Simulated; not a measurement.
Two structures of C2H8SZn, closed shell, reached by relaxing down either side of one saddle point (PBE0-D4/def2-TZVP). Energies are electronic, without zero-point energy. Program: an electronic-structure code. Basis: def2-TZVPP and def2-QZVPP. Cores are frozen in the correlated methods. The 3s and 3p shells of Cu and Zn are frozen; filled d shells are correlated. Extrapolation: Hartree–Fock as exp(−7.88 √X), correlation as X^−2.97. First:

```
12
angstrom
Zn 0.2594 -0.4291 0.4758
C 1.1602 1.0003 1.4545
C -0.4810 -2.0252 -0.3708
H -0.4087 2.3203 -1.3937
S -1.4239 1.4739 -1.1619
H 1.7634 1.6165 0.7805
H 0.4329 1.6580 1.9397
H 1.8261 0.6122 2.2295
H -1.5714 -2.0413 -0.2834
H -0.2356 -2.0525 -1.4370
H -0.0980 -2.9450 0.0786
H -1.2233 0.8120 -2.3118
```

Second:

```xyz
12
angstrom
Zn -1.0203 -0.4717 -1.1295
C 0.9529 1.3077 1.1326
C -0.4552 -2.1119 -0.2735
H 0.0548 1.8528 0.8414
S -1.7055 1.3412 -2.1249
H 1.5818 1.1348 0.2585
H 1.5097 1.8964 1.8611
H 0.6761 0.3522 1.5781
H -0.9736 -2.2486 0.6779
H -0.6661 -2.9744 -0.9089
H 0.6192 -2.0843 -0.0783
H -0.5737 2.0060 -1.8345
```

Question: Which bonds change from the first to the second?

Answer: C₂H₆Zn ([CH3][Zn][CH3]) + H₂S → CH₄SZn ([CH3][Zn][SH]) + CH₄; bonds formed: Zn1–S5, C2–H4; bonds broken: Zn1–C2, H4–S5.

Question: Give the saddle point's structure and its height above each. (Judge from chemistry; the value comes from the calculation.)

Answer: The calculation gives: 22.28 kcal/mol above the first and 50.18 kcal/mol above the second (CCSD(T) at an estimated basis limit (MP2 extrapolated from triple and quadruple zeta, plus CCSD(T) − MP2 in triple zeta)).
Zn1  (-0.220, -0.277, -0.047)
C2  (0.908, 1.195, 0.970)
C3  (-0.463, -2.190, -0.298)
H4  (-0.219, 1.563, -0.015)
S5  (-1.432, 1.675, -1.086)
H6  (1.916, 0.944, 0.626)
H7  (0.868, 2.287, 1.044)
H8  (0.772, 0.818, 1.988)
H9  (-1.480, -2.470, -0.015)
H10  (-0.326, -2.446, -1.351)
H11  (0.239, -2.776, 0.297)
H12  (-0.564, 1.678, -2.112)
(Å)

No T1 diagnostic of these runs exceeds 0.013.

Exchanges of this kind with a chalcogen hydride build sulfide and selenide films.

Labels in which every atom is bracketed show which atoms are joined, not bond orders.

For scale, one of the runs: CCSD(T)/def2-TZVPP, 280 basis functions, launched by `dft run in.yaml --threads 8 --pin off --events-out ev --progress --plain --max-ram 19148MiB`. Hardware: 8 CPU threads of an Arm Neoverse V2, shared host. Wall time 2.4 min; peak host memory 7.7 GiB.
